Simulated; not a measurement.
Values are calculated unless marked as measured or tabulated.
Species: the palladium ion Pd40+. Configuration: 1s1.75 2s2 2p2 3s0.25 (fractional occupations, a model configuration). Level of theory: Dirac Kohn-Sham, BLYP, spin-unpolarised, spherical densities, finite nucleus; open shells fill j = l - 1/2 first; Fermi nuclear charge, rms radius 4.5318 fm (a radial shooting solver on a logarithmic mesh with Libxc functionals).

Radial electron density D(r) = 4 pi r^2 rho(r):

```
   r/bohr * D(r) (the largest magnitude, 50, reaches the edge; | marks zero)
 0.003205 |       *
 0.003977 |           *
 0.004936 |               *
 0.006127 |                    *
 0.007604 |                           *
 0.009437 |                                   *
  0.01171 |                                          *
  0.01454 |                                                 *
  0.01804 |                                                      *
  0.02239 |                                                      *
  0.02779 |                                                  *
  0.03449 |                                          *
   0.0428 |                                  *
  0.05312 |                             *
  0.06593 |                              *
  0.08183 |                                  *
   0.1016 |                                    *
    0.126 |                               *
   0.1564 |                     *
   0.1942 |          *
    0.241 |   *
   0.2991 | *
   0.3712 |*
   0.4606 *
   0.5717 *
   0.7096 *
   0.8806 *
```

D(r) has 2 maxima, at r = 0.0205, 0.0992 bohr, and minima at 0.0575 bohr, inside which lie 1.99 electrons.

The calculation behind this took 0.04 s of wall time on one thread of AMD EPYC 7R43. The host was shared with other jobs, which can slow a run.
